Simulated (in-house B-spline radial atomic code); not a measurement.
How numerical settings move a run on U, [Rn] 5f3 6d1 7s2. Computed with an all-electron radial atomic-structure program (B-spline basis): Dirac-Kohn-Sham LDA VWN5, spherical fractional occupations, Fermi nucleus of rms radius 5.8571 fm.

Command:
```bash
python run_scf.py task.json out
```
Settings of the sound reference run:
```
Z                92
electrons        92
configuration    [Rn] 5f3 6d1 7s2
hamiltonian      dirac
method           lda,vwn
spin_polarised   False
nucleus          fermi
rms_radius       5.8571
mass_number      238
atomic_mass      238.0508
speed_of_light   137.036
knot_spacing     0.22
spline_order     8
gauss_points     12
box_radius       50
max_iterations   70
damping          0.5
damped_steps     3
diis_vectors     10
tolerance        1e-08
start            Thomas-Fermi
```

Cost of the run: 3.1 s on 1 thread of Arm Neoverse N1, on a shared host.

It converges in 11 iterations to -28050.864238 hartree, with 6d5/2 at -2.29613 eV. The other runs change the listed settings, some to values that make no sense; their results aren't properties of the atom or ion. Radii are in bohr (the nuclear one in fm), a minus after a letter asks for a j subshell, and «unchanged» means within 1e-8 hartree. The run stops when the residual is below 10 × tolerance × max(1, Z/10), or a noise floor if that is larger, and the energy moves by less than 1e-8 × √|E| hartree; so very loose and very tight tolerances often act alike.

| changed settings | outcome |
| --- | --- |
| damped_steps = 8 | converged in 14 iterations, energy unchanged, 6d5/2 level +6.8e-06 eV |
| spline_order = 5, first_knot = 1.09e-06, max_iterations = 50 | converged in 10 iterations, energy +1.04e-03 hartree from the reference, 6d5/2 level -3.4e-05 eV |
| gauss_points = 6, max_iterations = 75, damping = 0.8, diis_vectors = 20, start = bare nucleus | converged in 16 iterations, energy +1.29e-07 hartree from the reference, 6d5/2 level -1.5e-06 eV |
| spline_order = 7 | converged in 11 iterations, energy +3.48e-07 hartree from the reference |
| spline_order = 6 | converged in 11 iterations, energy +4.47e-05 hartree from the reference, 6d5/2 level -1.0e-06 eV |
| diis_vectors = 4 | converged in 11 iterations, energy unchanged, 6d5/2 level +1.1e-05 eV |
| damped_steps = 0 | converged in 10 iterations, energy unchanged, 6d5/2 level +3.0e-05 eV |
| spline_order = 10 | converged in 11 iterations, energy +1.95e-06 hartree from the reference |
| gauss_points = 8, first_knot = 1.09e-05, max_iterations = 60, damping = 0.95, start = bare nucleus | converged in 16 iterations, energy +1.84e-06 hartree from the reference, 6d5/2 level -3.9e-06 eV |
| first_knot = 0.00109, max_iterations = 50, damping = 0.95 | converged in 12 iterations, energy +2.01e+00 hartree from the reference, 6d5/2 level -6.8e-04 eV |
| spline_order = 4 | converged in 11 iterations, energy +2.63e-02 hartree from the reference, 6d5/2 level -3.6e-04 eV |
| max_iterations = 5, tolerance = 1e-10 | not converged after 5 iterations, last residual 1.2e-02, last energy +7.67e-03 hartree from the reference |
| electrons = 93, configuration = [Rn] 5f3 6d1 7s2 8s-1, max_iterations = 75 | stopped with error: j subshells need the Dirac Hamiltonian and l > 0 |
| damped_steps = 30 | converged in 18 iterations, energy unchanged, 6d5/2 level +6.3e-06 eV |

Q: What happens with diis_vectors = 1?

A: Not converged after 70 iterations, last residual 5.9e+00, last energy +4.80e+02 hartree from the reference.

Q: What happens with spline_order = 5?

A: Converged in 11 iterations, energy +9.72e-04 hartree from the reference, 6d5/2 level -1.7e-05 eV.

Q: What happens with diis_vectors = 20?

A: Converged in 11 iterations, energy unchanged.

Q: What happens with electrons = 95, configuration = [Rn] 5f3 6d1 7s2 8s3, max_iterations = 60?

A: Stopped with error: shell 8s holds at most 2 electrons.
